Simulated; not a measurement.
Si II, 13 electrons, occupied as [Ne] 3s2 3p1. All-electron calculation, Dirac Kohn-Sham, PBE, spin-unpolarised, spherical densities, point nucleus; open shells fill j = l - 1/2 first. Program: a radial shooting solver on a logarithmic mesh with Libxc functionals.

Unscreened Slater integrals over Kohn-Sham orbitals (hartree). Large and small components are both included. Empty in this configuration: 3p3/2.

| integral | value |
|---|---|
| F0(3p1/2,3p1/2) | 0.36848 |
| F0(3p1/2,3s1/2) | 0.39883 |
| G1(3p1/2,3s1/2) | 0.26116 |
| F0(3p1/2,2p3/2) | 0.50227 |
| G2(3p1/2,2p3/2) | 0.029082 |
| F0(3p1/2,2p1/2) | 0.50246 |
| G0(3p1/2,2p1/2) | 0.030243 |
| F0(3p1/2,3p3/2) | 0.36801 |
| G2(3p1/2,3p3/2) | 0.18676 |
| F0(3s1/2,3s1/2) | 0.43843 |
| F0(3s1/2,2p3/2) | 0.58291 |
| G1(3s1/2,2p3/2) | 0.039954 |
| F0(3s1/2,2p1/2) | 0.58312 |
| G1(3s1/2,2p1/2) | 0.039904 |
| F0(3s1/2,3p3/2) | 0.39821 |
| G1(3s1/2,3p3/2) | 0.26046 |
| F0(2p3/2,2p3/2) | 1.7116 |
| F2(2p3/2,2p3/2) | 0.78462 |
| F0(2p3/2,2p1/2) | 1.7152 |
| G2(2p3/2,2p1/2) | 0.78513 |
| F0(2p3/2,3p3/2) | 0.50107 |
| F2(2p3/2,3p3/2) | 0.074504 |
| G0(2p3/2,3p3/2) | 0.030159 |
| G2(2p3/2,3p3/2) | 0.029087 |
| F0(2p1/2,2p1/2) | 1.7188 |
| F0(2p1/2,3p3/2) | 0.50125 |
| G2(2p1/2,3p3/2) | 0.029059 |
| F0(3p3/2,3p3/2) | 0.36753 |
| F2(3p3/2,3p3/2) | 0.18655 |

Time and hardware: the calculation behind this took 0.08 s of wall time on one thread (processor not recorded).
